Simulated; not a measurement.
W XLVII, configuration [Ar] 3d10.

All-electron calculation, scalar-relativistic Kohn-Sham, r2SCAN, spin-polarised, spherical densities, finite nucleus; meta-GGA in the generalised Kohn-Sham scheme; Fermi nuclear charge, rms radius 5.3658 fm. Program: a radial shooting solver on a logarithmic mesh with Libxc functionals.

Energy parts (hartree):
total: -14656.5816
kinetic: 16271.4172
electron-nucleus: -33425.4906
Hartree: 2734.2084
exchange-correlation: -236.7167

Orbitals (lengths in bohr, moments of r in powers of bohr):
| orbital | occ. | eigenvalue (hartree) | <r^4> | <1/r> | <r> | <r^2> |
|---|---|---|---|---|---|---|
| 1s | 2 | -2643.355 | 5.821e-07 | 87.06 | 0.01835 | 0.0004630 |
| 2s | 2 | -527.2627 | 0.00008660 | 20.42 | 0.07738 | 0.007085 |
| 2p | 6 | -471.9601 | 0.00006782 | 18.49 | 0.06925 | 0.005857 |
| 3s | 2 | -182.8472 | 0.002906 | 7.721 | 0.1969 | 0.04425 |
| 3p | 6 | -166.2715 | 0.003038 | 7.147 | 0.1961 | 0.04444 |
| 3d | 10 | -147.9175 | 0.002238 | 6.750 | 0.1765 | 0.03624 |

The highest occupied level is 3d at -4025.0 eV. Summed over all electrons, <r^2> = 0.7678 bohr^2, which gives a Langevin (diamagnetic) susceptibility term of -0.608 x 10^-6 cm^3/mol. The electron density at the nucleus is 1.507e+06 e/bohr^3 (large components only). The density falls to 0.001 e/bohr^3 at r = 0.65 bohr.

The run behind this needed 0.12 s of wall time on one thread (processor not recorded).
